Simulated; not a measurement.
Reading a saddle point

A first-order saddle point of GaNH$_{4}$, singlet, PBE0-D4/def2-TZVP, with one imaginary mode of 1332i cm⁻¹:

Ga1  (-0.418, -0.679, 0.150)
H2  (1.377, -0.163, 0.647)
N3  (-0.235, 0.922, -0.535)
H4  (1.000, 0.542, 0.156)
H5  (-0.818, -2.083, 0.652)
H6  (-0.907, 1.462, -1.070)
(Å)

Program: an electronic-structure code. Basis: def2-TZVPP and def2-QZVPP. Cores are frozen in the correlated methods. Filled d shells of the heavier atoms are correlated. The def2 sets are not built for correlating such inner shells, so the correlated values are less sure here. Extrapolation: Hartree–Fock as exp(−7.88 √X), correlation as X^−2.97.

Task: Which contacts change along the imaginary mode, and what lies on either side? (A judgement: the text doesn't fix the answer.)

Result: By the calculation: The step is GaNH₄ ([NH2][GaH2]) → GaNH₂ ([NH][GaH]) + H₂, with the molecules in contact on both sides. Shortening one way: H2–H4; lengthening the same way: Ga1–H2, N3–H4.
```tsv
pair	one side (Å)	saddle (Å)	other side (Å)
H2–H4	3.13	0.94	0.75
Ga1–H2	1.56	1.93	3.13
N3–H4	1.01	1.47	2.76
```

Task: Which side is lower, and how far does the saddle lie above each? (Judge from chemistry; the value comes from the calculation.)

Result: By the calculation: The side with Ga1–H2, N3–H4 short is lower by 2.524 eV; the saddle lies 3.328 eV above it and 0.803 eV above the other (CCSD(T) at an estimated basis limit (MP2 extrapolated from triple and quadruple zeta, plus CCSD(T) − MP2 in triple zeta); electronic energies).

No T1 diagnostic of these runs exceeds 0.025. The restricted Hartree–Fock reference is unstable towards an unrestricted one at one or more of these structures.

Labels in which every atom is bracketed show which atoms are joined, not bond orders.

For scale, one of the runs: CCSD(T)/def2-TZVPP, 135 basis functions, launched by `dft run in.yaml --threads 2 --pin off --events-out ev --progress --plain --max-ram 4352MiB`. The run took 7 s on 2 CPU threads of an Intel Xeon 6975P-C (shared host), with 0.76 GiB of host memory at its peak.
